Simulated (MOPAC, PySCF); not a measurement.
Al4O6, neutral singlet in the gas phase. The multiplicity was assumed; other spin states weren't computed.

Cartesian coordinates (Å):
```xyz
10

Al     0.9602     0.9558     0.9508
Al     0.9510    -0.9576    -0.9583
Al    -0.9585     0.9555    -0.9530
Al    -0.9528    -0.9537     0.9604
O      2.0502    -0.0019    -0.0080
O      0.0019     2.0503    -0.0023
O      0.0080     0.0023     2.0502
O     -2.0502     0.0019     0.0080
O     -0.0019    -2.0502     0.0023
O     -0.0080    -0.0023    -2.0502
```
Charge 0, multiplicity 1.

All levels are single points at this geometry (B3LYP-D3(BJ)/def2-SVP); Pople sets use spherical d functions. Orbital energies aren't observables, and empty levels follow the basis.

PBE/6-31G* in PySCF gives gap (eV) = 2.34.

Task: Estimate the gap (eV) from each of these levels: B3LYP-D3(BJ)/def2-SVP in PySCF; PBE-D3(BJ)/def2-SVP in PySCF; ωB97X-D3(BJ)/def2-SVP in PySCF; HF/6-31G* in PySCF; AM1 in MOPAC; PM3 in MOPAC; PM6 in MOPAC; PM7 in MOPAC.

Result: 
| level | gap (eV) |
|---|---|
| B3LYP-D3(BJ)/def2-SVP in PySCF | 4.33 |
| PBE-D3(BJ)/def2-SVP in PySCF | 2.47 |
| ωB97X-D3(BJ)/def2-SVP in PySCF | 9.42 |
| HF/6-31G* in PySCF | 11.91 |
| AM1 in MOPAC | 8.70 |
| PM3 in MOPAC | 8.17 |
| PM6 in MOPAC | 10.47 |
| PM7 in MOPAC | 11.49 |
